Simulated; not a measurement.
The same ligand exchange along the group B, Al, Ga, In.

Isolated molecules relaxed with PBE0-D4/def2-TZVP; ΔE leaves out vibrations. CCSD(T)/CBS is the MP2 limit (def2-TZVPP, def2-QZVPP) plus CCSD(T) − MP2 in def2-TZVPP, frozen cores. This one scheme is used for every species. Functionals use def2-TZVPP. Elements past krypton have def2 core potentials. For Ga, In, Se outer-core shells are correlated without core-valence functions, which leaves a few kJ/mol of doubt a bond. Scalar relativity is left out up to krypton. Each species was taken in one conformer, which may not be the lowest.

```
                                              reaction  ωB97X-V (kcal/mol)  PBE-D4 (kcal/mol)  CCSD(T)/CBS(def2) (kcal/mol)
                  `CB(F)F` + H₂Se → `FB(F)[SeH]` + CH₄                -9.9              -11.5                         -10.6
`[CH3][Al]([F])[F]` + H₂Se → `[F][Al]([F])[SeH]` + CH₄               -26.1              -26.1                         -27.3
`[CH3][Ga]([F])[F]` + H₂Se → `[F][Ga]([F])[SeH]` + CH₄               -22.9              -23.4                         -22.8
`[CH3][In]([F])[F]` + H₂Se → `[F][In]([F])[SeH]` + CH₄               -26.4              -26.6                         -26.8
```

Largest T1 diagnostic: 0.016, for `[CH3][In]([F])[F]`.

Wall-clock times of runs on species here (3 to 7 atoms): PBE-D4/def2-TZVPP single point (10 runs), 0.3 to 3.5 s each; PBE0-D4/def2-TZVP vibrational analysis (10 runs), 1.7 s to 2.5 min each. They ran on 2 to 4 threads of AMD EPYC 7R13 or Arm Neoverse V1 (where recorded). Some hosts were shared, and the program was a development build.
